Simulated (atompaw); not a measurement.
## N PAW (atompaw): all-electron and pseudo phase curves

* Element: N
* Generator: atompaw 4.2.0.5
* Type: PAW
* Functional: LDA (PW92)
* Relativity: scalar-relativistic
* Frozen core: [He]
* Valence charge: 5
* Reference configuration: 2s1.5 2p3.5
* Partial waves: 2s (bound); 2s channel at 3.05 Ry; 2p (bound); 2p channel at 1.15 Ry
* Local potential: bessel scheme, radius 2.05 bohr
* Core correction: smooth core density matched at 1.45 bohr
* Augmentation charge: besselshape compensation charge, radius 2.45 bohr; PAW radius 2.50 bohr; waves and projectors: bloechl

The phase is arctan(r·u′/u) with u = r·R(r), unwrapped; energies in Ry, scanned from -3 to 5 Ry. A pole is an energy at which the radial function vanishes at the test radius. The pseudo phase is shifted by a multiple of π to meet the all-electron one at the reference energy, and phase errors are pseudo minus all-electron; the curves can meet again beyond the range given. Levels narrower than the energy grid can be missing from the lists of poles.

**Question.** For each channel, where are the poles, and over which energies does the pseudopotential scatter like the atom?

**Answer.**

```tsv
channel	radius (bohr)	reference energy (Ry)	poles, all-electron	poles, pseudo	unbroken range about the reference energy with phases within 0.05 rad	phase error 1 Ry above the reference energy (rad)
s	2.52	-1.37	-1.14, 4.57	-1.14, 4.56	the whole range	-0.001
p	2.52	-0.55	-0.25, 4.55	-0.25, 4.78	the whole range	+0.000
```

Phases in the s channel:

| E (Ry) | all-electron | pseudo |
| --- | --- | --- |
| -3.00 | 1.302 | 1.301 |
| -2.52 | 1.254 | 1.254 |
| -2.04 | 1.144 | 1.144 |
| -1.56 | 0.194 | 0.193 |
| -1.08 | -1.614 | -1.614 |
| -0.60 | -1.782 | -1.782 |
| -0.12 | -1.886 | -1.887 |
| 0.36 | -2.018 | -2.019 |
| 0.84 | -2.262 | -2.265 |
| 1.32 | -2.868 | -2.874 |
| 1.80 | -3.817 | -3.820 |
| 2.28 | -4.280 | -4.281 |
| 2.76 | -4.471 | -4.471 |
| 3.24 | -4.572 | -4.572 |
| 3.72 | -4.636 | -4.636 |
| 4.20 | -4.683 | -4.683 |
| 4.68 | -4.720 | -4.721 |

The atompaw run behind this took 2.9 s of wall time on one thread (processor not recorded).
